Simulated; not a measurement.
PBE exchange is replaced step by step with exact exchange (0 % is PBE, 25 % PBE0; no dispersion term), basis def2-SVP. System: [Co(mal)2]2- (C6H4CoO8²⁻). Charge -2, multiplicity 2. Geometry: r2SCAN-D4/def2-SVP, each spin state at its own.

Left out: 50 %, where a state is spin-contaminated, unstable or flagged.

Geometry of the doublet:

Cartesian coordinates in Å:
```
Co -0.001 0.001 0.004
O 1.239 1.121 0.933
C 1.306 2.402 0.819
O 2.081 3.131 1.444
C 0.324 3.021 -0.197
C -1.128 2.609 0.071
O -1.997 3.462 0.261
O -1.344 1.332 0.062
H 0.601 2.632 -1.196
H 0.418 4.117 -0.189
O 1.342 -1.330 -0.054
C 1.128 -2.607 -0.069
O 1.999 -3.458 -0.260
C -0.324 -3.024 0.194
C -1.305 -2.400 -0.820
O -2.080 -3.128 -1.449
O -1.241 -1.119 -0.926
H -0.603 -2.642 1.195
H -0.415 -4.120 0.179
```

A multiply charged anion in the gas phase is held together partly by the finite basis. At PBE with 5 % exact exchange/def2-SVP, PBE with 10 % exact exchange/def2-SVP, PBE with 15 % exact exchange/def2-SVP the highest occupied level of the charge -2 doublet lies above zero (up to 3.22 eV). It is a level of β spin, whose loss leaves a triplet; that state wasn't run at this geometry and level. The electron is either unbound and held by the finite basis, or the level is raised by self-interaction error. At PBE with 5 % exact exchange/def2-SVP, PBE with 10 % exact exchange/def2-SVP, PBE with 15 % exact exchange/def2-SVP the highest occupied level of the charge -2 quartet lies above zero (up to 2.68 eV). It is a level of α spin, whose loss leaves a triplet; that state wasn't run at this geometry and level. The electron is either unbound and held by the finite basis, or the level is raised by self-interaction error. At PBE with 15 % exact exchange/def2-SVP, PBE with 35 % exact exchange/def2-SVP the charge -2 doublet is spin-contaminated (final ⟨S²⟩ up to 1.00, 0.75 for a pure state).

HOMO and LUMO are taken over both spins.

```json
{"exact exchange (%)": "5", "HOMO (eV)": "3.22", "LUMO (eV)": "4.82", "gap (eV)": "1.60", "⟨S²⟩": "0.784", "quartet − doublet (kJ/mol)": "4.4"}
{"exact exchange (%)": "10", "HOMO (eV)": "2.65", "LUMO (eV)": "5.27", "gap (eV)": "2.62", "⟨S²⟩": "0.804", "quartet − doublet (kJ/mol)": "-7.8"}
{"exact exchange (%)": "15", "HOMO (eV)": "2.07", "LUMO (eV)": "5.69", "gap (eV)": "3.61", "⟨S²⟩": "0.839", "quartet − doublet (kJ/mol)": "-19.5"}
{"exact exchange (%)": "35", "HOMO (eV)": "-0.09", "LUMO (eV)": "6.90", "gap (eV)": "7.00", "⟨S²⟩": "0.997", "quartet − doublet (kJ/mol)": "-59.0"}
```

Cost: 8 timed runs behind this (inputs of 19 atoms) took 9 to 18 s of wall time each (median 14 s), on one NVIDIA H100 GPU, with 2 threads of AMD EPYC 7R13. Launch command: `dft run in.yaml --threads 2 --pin off --events-out ev --progress --plain --max-ram 32768MiB --backend cuda --devices 0, --max-vram 18GiB`. The hosts and some GPUs were shared, so the times are rough. The program was a development build.
